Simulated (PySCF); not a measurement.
Method: PBE-D3(BJ)/def2-TZVP // PBE0-D3(BJ)/def2-SVP (PySCF). Gas-phase values, no solvent. One relaxed conformer stands for a flexible species; it need not be the lowest. Excitations are Tamm–Dancoff values on a coarser integration grid. The basis has no diffuse functions, so Rydberg states are missing or too high.

Reference species (SMILES): `C[N](C)[In]([Cl])[N](C)C` (C–N–In–Cl torsion -4°, Cl–In–N–C torsion 4°) (neutral, multiplicity 1).

```
Item                      Value
----------------------  -------
S1–T1 gap (TDA)         0.34 eV
S1 excitation (TDA)     2.71 eV
S1 oscillator strength    0.003
```

Changed species: `[Cl][In]([Cl])[Cl]` (0 of 3 Cl replaced by N(CH3)2; the reference has 2 of 3 Cl replaced by N(CH3)2).

Q: Give the shifts of the S1–T1 gap (TDA), S1 excitation (TDA) and S1 oscillator strength.

A: the S1–T1 gap (TDA) drops by 0.04 eV, to 0.30 eV; the S1 excitation (TDA) goes up by 1.47 eV, to 4.18 eV; the S1 oscillator strength is nearly the same.
